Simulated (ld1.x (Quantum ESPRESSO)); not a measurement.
polonium (Po): ultrasoft pseudisation with PBE, scalar-relativistic reference atom.

polonium, ultrasoft, made with ld1.x (Quantum ESPRESSO) 7.5 (PBE, scalar-relativistic). Core [Xe] 4f14 5d10, reference 6s2 6p2 (charge +2). Waves: 6s (bound): rcut 1.60, rcutus 1.75 bohr; 6s channel at -2.15 Ry: rcut 1.60, rcutus 1.75 bohr; 6p (bound): rcut 1.70, rcutus 2.15 bohr; 6p channel at 1.45 Ry: rcut 1.70, rcutus 2.15 bohr. Local part: all-electron potential smoothed inside 1.35 bohr (lloc = -1). Core correction: a·sin(br)/r model core inside 1.20 bohr. Augmentation charge: built from norm-conserving waves at rcut, not smoothed further.

All-electron outer shells of the reference configuration (PBE, scalar-relativistic, ld1.x):

| shell | level (eV) | outermost node (bohr) | outermost maximum (bohr) |
| --- | --- | --- | --- |
| 6s | -33.97 | 0.95 | 1.77 |
| 6p | -21.16 | 1.10 | 2.16 |

Results:

```
Cutoffs needed                            : 12 Ry and 30 Ry (the cutoffs (Ry, on a coarse ladder) from which the occupation-weighted sum of valence levels, in a spherical-Bessel basis at the reference potential, stays within 10 and 1 mRy of its value at 400 Ry)
Ghost test                                : ghost states, extra bound levels that the all-electron valence spectrum of the same l lacks: s at -341.6 eV, p at -61.7 eV, d at -60.1 eV; a true bound ghost makes a file unfit for plane-wave use (spherical-Bessel basis up to 400 Ry, 20 bohr box)
Largest excitation error                  : -233 meV (all-electron minus pseudo) for 6s2 6p0, out of 7 test configurations
Lowest eigenvalue of the overlap operator : 0.22 (s channel)
```

Generation and tests took about 2.9 s on one core of a shared server CPU.
